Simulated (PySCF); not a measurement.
B(H)3(HOMe) (CH7BO), SMILES B.CO (of its parts, which are bonded in the computed structure), neutral, multiplicity 1.

Geometry: PBE-D3(BJ)/def2-TZVP.

Level of theory: PBE-D3(BJ)/def2-TZVP (PySCF 2.14.0).

No scaling factor is applied to the harmonic values.

Computed vibrational spectrum:
```json
[
 {"mode": "1", "ν (cm⁻¹)": "144", "IR (km/mol)": "0.3", "moving atoms (share of kinetic energy)": "H 97 %"},
 {"mode": "2", "ν (cm⁻¹)": "197", "IR (km/mol)": "2.0", "moving atoms (share of kinetic energy)": "H 80 %, O 14 %"},
 {"mode": "3", "ν (cm⁻¹)": "283", "IR (km/mol)": "8.1", "moving atoms (share of kinetic energy)": "H 36 %, O 24 %, C 21 %, B 20 %"},
 {"mode": "4", "ν (cm⁻¹)": "519", "IR (km/mol)": "80.4", "moving atoms (share of kinetic energy)": "B 48 %, O 35 %, H 14 %"},
 {"mode": "5", "ν (cm⁻¹)": "625", "IR (km/mol)": "59.1", "moving atoms (share of kinetic energy)": "H 90 %"},
 {"mode": "6", "ν (cm⁻¹)": "872", "IR (km/mol)": "22.3", "moving atoms (share of kinetic energy)": "H 72 %, B 12 %, C 11 %"},
 {"mode": "7", "ν (cm⁻¹)": "917", "IR (km/mol)": "44.1", "moving atoms (share of kinetic energy)": "H 78 %, B 12 %, O 9 %"},
 {"mode": "8", "ν (cm⁻¹)": "984", "IR (km/mol)": "64.4", "moving atoms (share of kinetic energy)": "C 37 %, O 32 %, H 28 %"},
 {"mode": "9", "ν (cm⁻¹)": "1091", "IR (km/mol)": "49.4", "moving atoms (share of kinetic energy)": "H 82 %"},
 {"mode": "10", "ν (cm⁻¹)": "1130", "IR (km/mol)": "5.7", "moving atoms (share of kinetic energy)": "H 92 %"},
 {"mode": "11", "ν (cm⁻¹)": "1140", "IR (km/mol)": "8.7", "moving atoms (share of kinetic energy)": "H 86 %"},
 {"mode": "12", "ν (cm⁻¹)": "1144", "IR (km/mol)": "6.1", "moving atoms (share of kinetic energy)": "H 82 %, C 11 %"},
 {"mode": "13", "ν (cm⁻¹)": "1158", "IR (km/mol)": "74.1", "moving atoms (share of kinetic energy)": "H 83 %, B 8 %"},
 {"mode": "14", "ν (cm⁻¹)": "1318", "IR (km/mol)": "22.5", "moving atoms (share of kinetic energy)": "H 79 %, C 13 %"},
 {"mode": "15", "ν (cm⁻¹)": "1413", "IR (km/mol)": "1.3", "moving atoms (share of kinetic energy)": "H 88 %, C 11 %"},
 {"mode": "16", "ν (cm⁻¹)": "1430", "IR (km/mol)": "12.5", "moving atoms (share of kinetic energy)": "H 96 %"},
 {"mode": "17", "ν (cm⁻¹)": "1453", "IR (km/mol)": "8.8", "moving atoms (share of kinetic energy)": "H 97 %"},
 {"mode": "18", "ν (cm⁻¹)": "2395", "IR (km/mol)": "63.2", "moving atoms (share of kinetic energy)": "H 98 %"},
 {"mode": "19", "ν (cm⁻¹)": "2468", "IR (km/mol)": "180.4", "moving atoms (share of kinetic energy)": "H 90 %, B 10 %"},
 {"mode": "20", "ν (cm⁻¹)": "2501", "IR (km/mol)": "178.8", "moving atoms (share of kinetic energy)": "H 89 %, B 11 %"},
 {"mode": "21", "ν (cm⁻¹)": "2984", "IR (km/mol)": "26.6", "moving atoms (share of kinetic energy)": "H 98 %"},
 {"mode": "22", "ν (cm⁻¹)": "3070", "IR (km/mol)": "13.0", "moving atoms (share of kinetic energy)": "H 90 %, C 10 %"},
 {"mode": "23", "ν (cm⁻¹)": "3107", "IR (km/mol)": "3.5", "moving atoms (share of kinetic energy)": "H 90 %, C 10 %"},
 {"mode": "24", "ν (cm⁻¹)": "3677", "IR (km/mol)": "79.5", "moving atoms (share of kinetic energy)": "H 94 %"}
]
```
